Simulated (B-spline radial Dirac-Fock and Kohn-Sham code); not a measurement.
# Electron momentum distribution of Lr⁸⁵⁺: Compton profiles

System: the Lr⁸⁵⁺ ion, configuration 1s2 2s2 2p6 3s2 3p6.

The computed values come from a radial B-spline solver: the impulse approximation on configuration-average Dirac-Fock orbitals. pz is in atomic units of momentum; subshell profiles are per electron, for a selection of subshells; open shells are spread over both j values by their weights.

```
 pz   J total  J 1s1/2   J 2s1/2   J 2p3/2   J 3p3/2
  0    0.3932  0.00613    0.0221    0.0132    0.0299
  1    0.3922  0.00613    0.0220    0.0132    0.0299
1.2    0.3917  0.00613    0.0220    0.0132    0.0299
1.4    0.3912  0.00613    0.0220    0.0132    0.0299
1.6    0.3906  0.00613    0.0219    0.0132    0.0299
1.8    0.3899  0.00613    0.0219    0.0132    0.0299
  2    0.3891  0.00613    0.0219    0.0132    0.0299
2.5    0.3867  0.00612    0.0218    0.0132    0.0299
  3    0.3839  0.00612    0.0217    0.0131    0.0298
  4    0.3766  0.00611    0.0213    0.0131    0.0297
  5    0.3672  0.00610    0.0210    0.0131    0.0293
  7    0.3425  0.00607    0.0199    0.0131    0.0279
 10    0.2940  0.00601    0.0180    0.0130    0.0237
 15    0.2067  0.00587    0.0140    0.0124    0.0135
 20    0.1421  0.00568    0.0100    0.0113   0.00565
 30   0.08297  0.00518   0.00409   0.00808   0.00164
 40   0.05429  0.00458   0.00145   0.00492   0.00153
 60   0.02309  0.00336  0.000523   0.00149  0.000636
100  0.006322  0.00161  0.000403  0.000146  6.15e-05
```

J(0) = 0.3932. The 3p3/2 subshell gives the largest part, 30 %.

Mean momentum ⟨p⟩ by subshell (a.u.): 1s1/2 142, 2s1/2 50.5, 2p1/2 64.6, 2p3/2 47.8, 3s1/2 26.1, 3p1/2 30.7, 3p3/2 25.8.
